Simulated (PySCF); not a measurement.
Job file and geometry (Å, from PBE0-D3(BJ)/def2-SVP) of an NMR shielding run on SMILES C[C@@H]1C[AsH][C@@H](C)C1, C$_{6}$H$_{13}$As, GIAO PBE0/pcSseg-1 NMR shielding, non-relativistic, gas phase (PySCF); density fitting, a coarse starting grid and PySCF grid level 2 are the driver's defaults:

```
$ OMP_NUM_THREADS=1 python probes_run.py task.json out

{"job": {"kind": "nmr", "xc": "PBE0", "basis": "pcSseg-1"}, "charge": 0, "multiplicity": 1}
C     -2.169273    -1.148924     0.481056
C     -0.943414    -0.252421     0.379942
C     -1.212386     1.053661    -0.364257
As     0.551710     1.861493    -0.768312
C      1.400301     0.059585    -0.483453
C      2.363516     0.045863     0.694545
C      0.232073    -0.922312    -0.334014
H     -1.946385    -2.075761     1.032430
H     -2.528928    -1.433736    -0.521764
H     -2.996262    -0.640189     0.999729
H     -0.616022     0.006565     1.404397
H     -1.717783     0.854656    -1.324601
H     -1.842891     1.755780     0.201562
H      0.790848     2.330792     0.667940
H      1.964085    -0.166097    -1.402266
H      2.871214    -0.930536     0.773517
H      3.143252     0.817128     0.595983
H      1.839561     0.229677     1.645863
H     -0.113723    -1.245965    -1.332294
H      0.554911    -1.835745     0.195601
```

**Question.** Write the output of this run.

**Answer.** 
```
coarse grid: 70552 points
cycle   1  E = -2471.4533172242  dE = -2.894e-01  |g| = 7.814e-01  |ddm| = 3.958e+00
cycle   2  E = -2471.4261734683  dE =  2.714e-02  |g| = 7.167e-01  |ddm| = 9.296e-01
cycle   3  E = -2471.5081502535  dE = -8.198e-02  |g| = 1.588e-01  |ddm| = 6.961e-01
cycle   4  E = -2471.5144906596  dE = -6.340e-03  |g| = 4.198e-02  |ddm| = 2.060e-01
cycle   5  E = -2471.5148958985  dE = -4.052e-04  |g| = 8.106e-03  |ddm| = 3.876e-02
cycle   6  E = -2471.5149125576  dE = -1.666e-05  |g| = 1.562e-03  |ddm| = 1.050e-02
cycle   7  E = -2471.5149131278  dE = -5.702e-07  |g| = 6.705e-04  |ddm| = 2.561e-03
final grid: 150160 points
cycle   8  E = -2471.5150717422  dE = -2.603e-07  |g| = 9.042e-04  |ddm| = 5.097e-03
cycle   9  E = -2471.5150715126  dE =  2.296e-07  |g| = 1.292e-03  |ddm| = 2.190e-03
cycle  10  E = -2471.5150719576  dE = -4.450e-07  |g| = 8.942e-05  |ddm| = 1.336e-03
cycle  11  E = -2471.5150719595  dE = -1.927e-09  |g| = 1.417e-05  |ddm| = 1.053e-04
cycle  12  E = -2471.5150719596  dE = -4.593e-11  |g| = 5.442e-06  |ddm| = 2.207e-05
converged SCF energy = -2471.5150719596

GIAO shielding tensors (ppm)
atom      isotropic    diamagn.    paramagn.     s11        s22        s33       span
  0 C      162.399     244.072     -81.673    146.244    154.116    186.838     40.594
  1 C      143.744     246.745    -103.001    115.934    148.672    166.626     50.691
  2 C      150.160     248.752     -98.592    120.375    149.821    180.283     59.908
  3 As    1387.823    2874.498   -1486.675   1165.185   1377.614   1620.670    455.486
  4 C      150.944     246.264     -95.320    122.837    162.340    167.655     44.818
  5 C      158.323     245.464     -87.141    136.363    154.166    184.439     48.076
  6 C      135.447     248.005    -112.557    103.953    144.001    158.388     54.436
  7 H       29.913      28.525       1.388     24.671     27.563     37.505     12.834
  8 H       30.604      29.078       1.526     26.823     28.482     36.505      9.682
  9 H       29.915      28.090       1.825     25.143     27.470     37.134     11.991
 10 H       29.367      32.595      -3.228     25.175     29.425     33.500      8.325
 11 H       30.439      31.164      -0.725     24.581     29.485     37.251     12.670
 12 H       29.541      30.565      -1.024     24.239     27.618     36.766     12.527
 13 H       28.237      30.371      -2.134     22.779     24.701     37.230     14.451
 14 H       29.165      31.398      -2.232     25.656     25.853     35.987     10.330
 15 H       29.991      28.540       1.451     24.944     26.566     38.463     13.519
 16 H       30.040      28.564       1.477     24.770     28.114     37.237     12.467
 17 H       30.170      30.115       0.055     25.968     29.401     35.142      9.174
 18 H       30.121      32.450      -2.329     25.437     29.048     35.878     10.441
 19 H       29.779      32.280      -2.501     24.743     29.037     35.556     10.812
```

Relativistic effects, spin–orbit coupling among them, are left out; they matter for As and for the light atoms bonded to it.

Size and cost of the density-fitted run: 208 basis functions, 89 s wall time on 1 thread of an Arm Neoverse N1, shared host; peak memory 0.91 GiB.
